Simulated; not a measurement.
The numbers below are computed, except where a source is named.
Charge is removed step by step from the 6p level of Am2+, starting from [Rn] 5f7. Level of theory: scalar-relativistic Kohn-Sham, PBEsol, spin-unpolarised, spherical densities, point nucleus (a radial shooting solver on a logarithmic mesh with Libxc functionals).

| removed (e) | E - E(0) (eV) | eigenvalue (eV) | E minus straight line (eV) |
|---|---|---|---|
| 0 | 0.000 | -36.520 | 0.000 |
| 0.1 | 3.703 | -37.642 | -0.517 |
| 0.2 | 7.518 | -38.773 | -0.920 |
| 0.3 | 11.447 | -39.913 | -1.211 |
| 0.4 | 15.491 | -41.060 | -1.387 |
| 0.5 | 19.649 | -42.216 | -1.448 |
| 0.6 | 23.923 | -43.379 | -1.393 |
| 0.7 | 28.314 | -44.549 | -1.221 |
| 0.8 | 32.822 | -45.726 | -0.933 |
| 0.9 | 37.449 | -46.911 | -0.526 |
| 1 | 42.194 | -48.101 | 0.000 |

Removing the whole electron costs 42.194 eV by Delta-SCF, against 36.520 eV from minus the eigenvalue at the starting occupation. Slater's transition state (half an electron removed) gives 42.216 eV. Integrating minus the eigenvalue over the occupation (Janak's theorem) gives 42.247 eV. In this scalar-relativistic scheme the density is built from large components alone, so the theorem holds only approximately. The mean slope of the eigenvalue, de/dn, is 11.6 eV per electron.

Timing: 11 timed runs behind this needed 0.2 to 0.22 s of wall time each (median 0.21 s), on one thread (processor not recorded).
